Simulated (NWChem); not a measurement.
```json
[
 {"": "A", "SMILES": "[SiH2](N)[SiH](F)F", "formula": "Si2NH5F2", "geometry optimised at": "PBE0/def2-SVP"},
 {"": "B", "SMILES": "C(=C)Br", "formula": "C2H3Br", "geometry optimised at": "B3LYP/6-31G* (spherical d)"},
 {"": "C", "SMILES": "[F][Ge][Cl]", "formula": "GeClF, singlet", "geometry optimised at": "PBE-D3(BJ)/def2-SVP"},
 {"": "D", "SMILES": "C(C(F)F)C#C", "formula": "C4H4F2", "geometry optimised at": "PBE0/def2-SVP"}
]
```

### Question
Rank by dipole moment, lowest first, as NWChem gives it at Hartree-Fock/def2-SVP. Flexible species stand in one conformer each, which need not be the lowest.

### Answer
A (1.35 D), B (1.74 D), D (2.11 D), C (2.70 D)
